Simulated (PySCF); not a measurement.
Geometries of 2 isomers of CH5NOSi, from PySCF, PBE0-D3(BJ)/def2-SVP geometry optimisation, gas phase. One conformer each, no zero-point energy, no frequencies.

Question: Which is lower in electronic energy at this level?
A.
```xyz
9
angstrom
C      1.777    0.356    0.275
N      0.809    0.027   -0.463
Si    -0.810   -0.351    0.088
O     -1.892    0.642   -0.681
H      2.767    0.588   -0.163
H      1.726    0.440    1.384
H     -1.004   -0.106    1.548
H     -1.031   -1.789   -0.244
H     -1.842    0.659   -1.642
```
B.
```xyz
9
angstrom
N     -1.443   -0.373   -0.446
C     -0.567    0.054    0.497
O     -0.897    0.343    1.631
Si     1.300    0.211    0.031
H     -1.152   -0.603   -1.385
H     -2.423   -0.457   -0.197
H      1.563   -0.129   -1.406
H      2.063   -0.722    0.907
H      1.714    1.618    0.292
```

Answer: A. That is `C=N[SiH2]O`, 11.0 kcal/mol below the other.

```csv
SMILES,atoms numbered as above,E (Eh),relative (kcal/mol),relative (kJ/mol),dipole (D)
C=N[SiH2]O,[CH2:1]=[N:2][SiH2:3][OH:4],-460.07278,0.0,0.0,1.13
NC(=O)[SiH3],[NH2:1][C:2](=[O:3])[SiH3:4],-460.05527,11.0,46.0,3.50
```

As drawn, the lower has a C=N bond, an O–H bond and an Si–O bond, which the higher lacks; the higher has a C=O bond, an N–H bond and a C(=O)–N unit, which the lower lacks.

Cost: two timed runs behind this (PBE0-D3(BJ)/def2-SVP geometry optimisation; inputs of 9 atoms) needed 35 s of wall time each, on one thread of Arm Neoverse V1 (where recorded). Some hosts were shared, so the times are rough.
